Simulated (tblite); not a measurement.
C6H7NO2S.
Geometry (GFN2-xTB, Å), atoms numbered from 1 in this order:
```
atom  x, y, z in Å
C1    -2.4436   -0.6128   -0.4738
S2    -1.6113    0.5385    0.6586
O3    -1.9020    1.8821    0.2398
O4    -1.9226    0.1573    2.0069
C5     0.1256    0.2091    0.3482
C6     0.8183    0.9827   -0.5647
C7     2.1509    0.6801   -0.7980
C8     2.7101   -0.3832   -0.1005
N9     2.0443   -1.1163    0.7764
C10    0.7759   -0.8242    1.0007
H11   -3.5113   -0.4671   -0.3686
H12   -2.1269   -0.3819   -1.4824
H13   -2.1662   -1.6193   -0.1901
H14    0.3123    1.8008   -1.0548
H15    2.7402    1.2526   -1.4966
H16    3.7454   -0.6625   -0.2441
H17    0.2540   -1.4238    1.7331
```

Method: GFN2-xTB as coded in tblite; computed harmonic values from a numerical Hessian at the method's own geometry, unscaled. Errors from tens to a few hundred cm⁻¹ against measured bands are possible. One conformer, not necessarily the lowest.

Harmonic wavenumbers (cm⁻¹): 28.5, 90.8, 109.7, 133.6, 219.5, 276.8, 283.0, 351.5, 359.6, 393.6, 479.7, 498.6, 595.3, 679.1, 685.9, 723.0, 782.5, 844.3, 856.7, 905.7, 923.5, 931.6, 995.0, 1079.8, 1108.0, 1118.3, 1142.5, 1183.4, 1237.0, 1260.5, 1267.4, 1277.9, 1390.4, 1421.3, 1428.1, 1432.0, 1554.7, 1575.4, 3066.6, 3067.4, 3078.1, 3083.5, 3090.3, 3090.8, 3102.4.

A = 2577, B = 826.4, C = 735.9 MHz; mass 157.020 u (most abundant isotopes); point group C1, symmetry number 1.

Question: Zero-point energy?

Answer: ½Σν̃ = 26602 cm⁻¹ = 76.06 kcal/mol.

Question: Entropy at 273.15 K, 1 bar (ideal gas, RRHO, classical rotation)?

Answer: Translation 40.65, rotation 29.45, vibration 25.85: S = 95.9 cal/(mol K).

Question: And Cp and H(273.15 K) − H(0)?

Answer: Cp = 35.29 cal/(mol K), of which vibrations give 27.34 (their classical limit is 45 R = 89.4); H(273.15 K) − H(0) = 5.88 kcal/mol without the zero-point energy, 3.70 from vibrations.

Question: How do the functions run with temperature in this model?

Answer: 
```csv
T (K),S (cal/(mol K)),Cp (cal/(mol K)),H − H(0) (kcal/mol),G − H(0) (kcal/mol),ln q(vib)
150,78.9,22.9,2.30,-9.54,3.12
250,92.9,32.9,5.09,-18.15,5.60
298.15,99.1,37.8,6.79,-22.77,6.81
400,111.6,47.4,11.14,-33.51,9.36
600,133.7,61.5,22.13,-58.10,14.31
900,161.2,73.9,42.61,-102.50,21.26
```

q(vib) and H(0) count from the zero-point level.

Question: What must be added to the electronic energy to get the Gibbs energy at 273.15 K and 1 bar?

Answer: ZPE + [H(273.15 K) − H(0)] − T·S = 76.06 + 5.88 − 26.21 = 55.73 kcal/mol.

Question: Blend soft modes into free rotors: weight 1/[1 + (100 cm⁻¹/ν̃)⁴] for the oscillator and the rest for a rotor with moment μB/(μ + B), μ = h/(8π²ν), B = 10⁻⁴⁴ kg m². What vibrational entropy results?

Answer: 23.55 cal/(mol K) in place of 25.85, which changes −T·S at 273.15 K by +0.63 kcal/mol.

Hindered rotation and anharmonicity are outside this model. Other conformers, if any are populated, would add a mixing term that is left out. The structure is chiral; the term R ln 2 for an equal mix with its mirror image is left out.

Hardware: Arm Neoverse N1, one thread, no GPU, on a shared host. This covers the Hessian and the dipole derivatives.
